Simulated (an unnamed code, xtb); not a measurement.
Isomers of C8H7F in order of energy

6 gas-phase structures of C8H7F, from a drawn sample of its isomers (lower ones may exist). Each was relaxed with GFN2-xTB:

A. `C=C1C=CC=CC(F)=C1`, a singlet
B. `F[C@]12C=C[C@@H]3[C@H](C=C1)[C@@H]32`, a singlet
C. `FC1=C[C@H]2C=C[C@@H]1C=C2`, a singlet
D. `C=C1C=CC=CC=C1F`, a singlet
E. `FC1=C[C@@H]2[C@@H]3C=C[C@H]1[C@H]23`, a singlet
F. `C#CC1=CC(F)=CCC1`, a singlet

Q: Make a reasoned guess at their ranking by r2SCAN-D4/def2-SVP single-point energy.

A: Calculated order at r2SCAN-D4/def2-SVP: D (0.0), A (9.6), B (55.5), E (62.9), C (82.3), F (112.1) kJ/mol.

Energies above the lowest of each column, in kJ/mol; the last columns are at PBE0-D3(BJ)/def2-SVP geometries and were run for some of them only (a dash: not run or not comparable):

```csv
structure,GFN2-xTB,HF/STO-3G,r2SCAN-D4/def2-SVP,PBE0-D3(BJ)/def2-SVP,CCSD(T)/def2-SVP + ΔMP2/def2-TZVPP
D,60.6,105.9,0.0,0.0,0.0
A,58.7,108.2,9.6,7.5,3.0
B,8.6,15.9,55.5,24.6,35.4
E,0.0,0.0,62.9,31.0,49.5
C,16.5,21.7,82.3,56.8,–
F,101.9,113.1,112.1,–,–
```

CCSD(T)/def2-SVP + ΔMP2/def2-TZVPP puts D lowest of those it was run on, with A within 1 kcal/mol; GFN2-xTB picks E, HF/STO-3G picks E. Flexible structures stand in one conformer each, not always the lowest. Frequencies (GFN2-xTB) were run for A, B, D, E alone. ΔMP2 is the change of the MP2 energy from the smaller to the larger basis.

Over these structures GFN2-xTB departs from r2SCAN-D4/def2-SVP by 45.8 kJ/mol on average once a common shift is removed. The r2SCAN-D4/def2-SVP energy: about 2.5 s on a shared host (unnamed code).

Hardware for the timed runs behind this: 4 threads of Arm Neoverse V1. The machines were shared with other jobs. The unnamed code was a development build.
